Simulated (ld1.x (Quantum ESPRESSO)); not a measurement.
# Building the ultrasoft potential for iron (Fe) (PBEsol, scalar-relativistic).

Input for ld1.x (Quantum ESPRESSO) 7.5:

```
&input
   title='Fe', zed=26., rel=1, dft='PBESOL', iswitch=3,
   config='[Ar] 3d6 4s2 4p0',
   nld=3, rlderiv=3.35, eminld=-3.0, emaxld=5.0, deld=0.02
 /
 &inputp
   pseudotype=3, tm=.true., lloc=-1, rcloc=1.45,
   nlcc=.false.,
   file_pseudopw='Fe.UPF', file_wfcaegen='ae.wfc', file_wfcncgen='nc.wfc', file_beta='beta', file_chi='chi', file_wfcusgen='us.wfc'
 /
6
4S  1  0   2.00   0.00  2.50  2.70  0.0
4S  1  0   0.00   3.70  2.50  2.70  0.0
4P  2  1   0.00   0.00  2.30  3.10  0.0
4P  2  1   0.00   0.35  2.30  3.10  0.0
3D  3  2   6.00   0.00  1.20  1.50  0.0
3D  3  2   0.00  -0.20  1.20  1.50  0.0
 &test
   configts(1)='3d6 4s2 4p0'
 /
```

Command:

```bash
ld1.x < Fe.in > Fe.out
```

The program printed (shortened: banner, matrices, multipoles, cross overlaps and the repeated all-electron block are left out):

```
Program LD1 v.7.5
     --------------------------- All-electron run ----------------------------

     Fe
     scalar relativistic calculation

     atomic number is 26.00
     dft =PBESOL   lsd =0 sic =0 latt =0  beta=0.20 tr2=1.0E-14
     Exchange-correlation= PBESOL
                           (   1   4  10   8   0   0   0)
     mesh =1191 r(mesh) = 101.18024 a.u. xmin = -7.00 dx = 0.01250
     1 Ry =  13.60569312 eV, c = 137.03599908

     n l     nl                  e(Ry)          e(Ha)          e(eV)
     1 0     1S 1( 2.00)      -513.8799      -256.9400     -6991.6928
     2 0     2S 1( 2.00)       -60.1837       -30.0918      -818.8409
     2 1     2P 1( 6.00)       -51.3016       -25.6508      -697.9943
     3 0     3S 1( 2.00)        -6.8917        -3.4458       -93.7661
     3 1     3P 1( 6.00)        -4.4043        -2.2022       -59.9241
     3 2     3D 1( 6.00)        -0.5534        -0.2767        -7.5291
     4 0     4S 1( 2.00)        -0.3903        -0.1952        -5.3104
     4 1     4P 1( 0.00)        -0.0955        -0.0477        -1.2992

     final scf error:  3.2E-15 reached in  33 iterations

     Etot =   -2542.526533 Ry,   -1271.263267 Ha,  -34592.835771 eV

     Ekin =    2572.635545 Ry,    1286.317773 Ha,   35002.489744 eV
     Encl =   -6082.404145 Ry,   -3041.202072 Ha,  -82755.324243 eV
     Eh   =    1075.906622 Ry,     537.953311 Ha,   14638.455326 eV
     Exc  =    -108.664556 Ry,     -54.332278 Ha,   -1478.456598 eV

     normalization and overlap integrals

     s(1S/1S) =  1.000000  <r> =   0.0585  <r2> =    0.0046  r(max) =   0.0385
     s(2S/2S) =  1.000000  <r> =   0.2672  <r2> =    0.0843  r(max) =   0.2213
     s(2P/2P) =  1.000000  <r> =   0.2357  <r2> =    0.0683  r(max) =   0.1790
     s(3S/3S) =  1.000000  <r> =   0.8113  <r2> =    0.7603  r(max) =   0.6990
     s(3P/3P) =  1.000000  <r> =   0.8582  <r2> =    0.8698  r(max) =   0.7167
     s(3D/3D) =  1.000000  <r> =   1.1413  <r2> =    1.7660  r(max) =   0.7078
     s(4S/4S) =  1.000000  <r> =   2.9755  <r2> =   10.3099  r(max) =   2.4095
     s(4P/4P) =  1.000000  <r> =   4.4149  <r2> =   23.5862  r(max) =   3.2933

     ------------------------ End of All-electron run ------------------------

     --------------------- Generating US pseudopotential ---------------------

      Generating local potential from pseudized AE potential:
      Matching radius rcloc =   1.4500

      Local pseudo, rcloc= 1.443 Estimated cut-off energy=    11.93 Ry

      Wfc   4S  rcut= 2.502  Using Troullier-Martins method
      Wfc-us  4S rcutus= 2.696  Estimated cut-off energy=     6.31 Ry

      Wfc   4S  rcut= 2.502  Using Troullier-Martins method
      Wfc-us  4S rcutus= 2.696  Estimated cut-off energy=    15.88 Ry

      Wfc   4P  rcut= 2.321  Using Troullier-Martins method
      Wfc-us  4P rcutus= 3.133  Estimated cut-off energy=     7.57 Ry

      Wfc   4P  rcut= 2.321  Using Troullier-Martins method
      Wfc-us  4P rcutus= 3.133  Estimated cut-off energy=     8.48 Ry

      Wfc   3D  rcut= 1.212  Using Troullier-Martins method
      Wfc-us  3D rcutus= 1.517  Estimated cut-off energy=    50.36 Ry

      Wfc   3D  rcut= 1.212  Using Troullier-Martins method
      Wfc-us  3D rcutus= 1.517  Estimated cut-off energy=    53.24 Ry

     ------------------- End of pseudopotential generation -------------------

     Computing logarithmic derivative in   3.35574
     Message from routine run_pseudo:
     Warning: convergence not achieved
     Computing logarithmic derivative in   3.35574
     Computing the partial wave expansion
     R is outside the sphere for l=    0 j= 0.00
     R is outside the sphere for l=    0 j= 0.00
     R is outside the sphere for l=    1 j= 0.00
     R is outside the sphere for l=    1 j= 0.00
     R is outside the sphere for l=    2 j= 0.00
     R is outside the sphere for l=    2 j= 0.00

     ---------------------- Testing the pseudopotential ----------------------

     Fe
     scalar relativistic calculation

     atomic number is 26.00   valence charge is  8.00
     dft =PBESOL   lsd =0 sic =0 latt =0  beta=0.20 tr2=1.0E-14
     mesh =1191 r(mesh) = 101.18024 xmin = -7.00 dx = 0.01250

     n l     nl             e AE (Ry)        e PS (Ry)    De AE-PS (Ry)
     3 2     3D   1( 6.00)       -0.55338       -0.55338        0.00000
     1 0     4S   1( 2.00)       -0.39031       -0.39031        0.00000
     2 1     4P   1( 0.00)       -0.09549       -0.09549        0.00000

     eps = 1.3E-10  iter =201

     Etot =   -2542.526533 Ry,   -1271.263267 Ha,  -34592.835771 eV
     Etotps =   -41.464553 Ry,     -20.732277 Ha,    -564.153987 eV

     Ekin =      24.152904 Ry,      12.076452 Ha,     328.617000 eV
     Encl =    -114.045878 Ry,     -57.022939 Ha,   -1551.673224 eV
     Ehrt =      39.768916 Ry,      19.884458 Ha,     541.083668 eV
     Ecxc =      -7.918773 Ry,      -3.959386 Ha,    -107.740395 eV
     Epseu=      16.578278 Ry,       8.289139 Ha,     225.558964 eV

     ---------------------- End of pseudopotential test ----------------------
```

The ghost test of this file was not conclusive. Its overlap operator is not positive definite in a basis up to 400 Ry (lowest eigenvalue s -0.12), so the file is unfit for use: the generalised eigenproblem breaks down once the basis is large enough, and its test numbers describe a broken file.

Generation and configuration tests took about 1.5 s on one core of a shared server CPU.

Transferability test of the new file with ld1.x, input:

```
&input
   title='Fe', zed=26., rel=1, dft='PBESOL', iswitch=2,
   config='[Ar] 3d6 4s2 4p0'
 /
 &test
   file_pseudo='Fe.UPF', nconf=8,
   configts(1)='3d6 4s2 4p0',
   configts(2)='3d6 4s1 4p0',
   configts(3)='3d6 4s0 4p0',
   configts(4)='3d5 4s0 4p0',
   configts(5)='3d5 4s2 4p0',
   configts(6)='3d6 4s0 4p2',
   configts(7)='3d7 4s0 4p0',
   configts(8)='3d6.5 4s1.5 4p0'
 /
```

```bash
ld1.x < Fe.test.in > Fe.test.out
```

Pseudopotential blocks of its output, shortened (energy terms left out; the distinct warnings before each block abridged to one line each):

```
     Warning: convergence not achieved
     ---------------------- Testing the pseudopotential ----------------------

     n l     nl             e AE (Ry)        e PS (Ry)    De AE-PS (Ry)
     3 2     3D   1( 6.00)       -0.55338       -0.55338        0.00000
     1 0     4S   1( 2.00)       -0.39031       -0.39031        0.00000
     2 1     4P   1( 0.00)       -0.09549       -0.09549        0.00000

     eps = 1.1E-10  iter =201

     Etot =   -2542.526533 Ry,   -1271.263267 Ha,  -34592.835771 eV
     Etotps =   -41.464553 Ry,     -20.732277 Ha,    -564.153987 eV

     ---------------------- End of pseudopotential test ----------------------
```

The test run then stopped with an error in chargeps: “negative rho”.
